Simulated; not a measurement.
Db-, configuration [Rn] 5f14 6d4 7s2.

Method: scalar-relativistic Kohn-Sham, LDA (Slater exchange, Perdew-Wang correlation), spin-unpolarised, spherical densities, point nucleus; hard spherical wall at 8 bohr; computed with a radial shooting solver on a logarithmic mesh with Libxc functionals.

Energy parts (eV):
| part | energy |
|---|---|
| total | -1074866.34 |
| kinetic | 1365518.34 |
| electron-nucleus | -2815861.93 |
| Hartree | 391419.09 |
| exchange-correlation | -15941.84 |

Orbitals (lengths in bohr, moments of r in powers of bohr; r(90%) holds 90 % of the orbital's charge):
| orbital | occ. | eigenvalue (eV) | <r^2> | r(90%) | <r> |
|---|---|---|---|---|---|
| 1s | 2 | -162250.3 | 0.0001743 | 0.0208 | 0.01100 |
| 2s | 2 | -32016.48 | 0.002560 | 0.0728 | 0.04620 |
| 2p | 6 | -24986.04 | 0.002516 | 0.0743 | 0.04522 |
| 3s | 2 | -8406.272 | 0.01653 | 0.177 | 0.1200 |
| 3p | 6 | -6513.666 | 0.01902 | 0.192 | 0.1279 |
| 3d | 10 | -5224.770 | 0.01607 | 0.181 | 0.1173 |
| 4s | 2 | -2298.715 | 0.07442 | 0.367 | 0.2568 |
| 4p | 6 | -1685.614 | 0.09139 | 0.409 | 0.2837 |
| 4d | 10 | -1194.748 | 0.09854 | 0.431 | 0.2929 |
| 4f | 14 | -714.3386 | 0.09112 | 0.429 | 0.2806 |
| 5s | 2 | -545.9832 | 0.2953 | 0.723 | 0.5139 |
| 5p | 6 | -345.8674 | 0.3898 | 0.836 | 0.5893 |
| 5d | 10 | -173.1662 | 0.5165 | 0.977 | 0.6746 |
| 6s | 2 | -76.7927 | 1.369 | 1.57 | 1.107 |
| 6p | 6 | -29.3003 | 2.268 | 2.05 | 1.418 |
| 5f | 14 | -15.6572 | 0.9724 | 1.41 | 0.9010 |
| 7s | 2 | -0.0726 | 12.10 | 4.88 | 3.273 |
| 6d | 4 | 3.8738 | 9.417 | 4.64 | 2.788 |
| 7p | 0 | 4.7643 | 21.30 | 6.11 | 4.435 |
| 7d | 0 | 10.1316 | 25.99 | 6.66 | 4.765 |
| 6f | 0 | 11.3709 | 28.50 | 6.64 | 5.218 |

The highest occupied level is 6d at 3.874 eV. The density falls to 0.001 e/bohr^3 at r = 5.37 bohr. The pressure on the wall is 0.832 GPa.

The run behind this needed 0.19 s of wall time on one thread (processor not recorded).
